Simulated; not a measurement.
Neutral cadmium, configuration [Kr] 4d10 5s2. All-electron calculation, non-relativistic Kohn-Sham, PBE, spin-unpolarised, spherical densities, point nucleus; relativity is left out, which matters for an element this heavy. Program: a radial shooting solver on a logarithmic mesh with Libxc functionals.

Normalised radial functions P(r) = r R(r), r in bohr:

```
   r/bohr * 4d (the largest magnitude, 0.923, reaches the edge; | marks zero)
  0.00188                             *
 0.002508                             *
 0.003372                             *
 0.004497                             *
 0.006046                             *
 0.008064                             *
  0.01084                             *
  0.01446                             *
  0.01929                             *
  0.02593                             *
  0.03458                             |*
   0.0465                             | *
  0.06201                             |  *
  0.08338                             |    *
   0.1112                             |       *
   0.1495                             |           *
   0.1994                             |             *
    0.266                             |            *
   0.3576                             |     *
   0.4769                       *     |
   0.6412          *                  |
   0.8552  *                          |
     1.15  *                          |
    1.534         *                   |
    2.062                *            |
     2.75                       *     |
    3.668                          *  |
    4.931                            *|
    6.577                             *
    8.843                             *
```

4d: eigenvalue -12.640 eV, 1 radial node at r = 0.415 bohr, <r> = 1.27 bohr, 90 % of the charge inside 2.03 bohr.

Timing: the calculation behind this took 0.13 s (wall time) on one thread (processor not recorded).
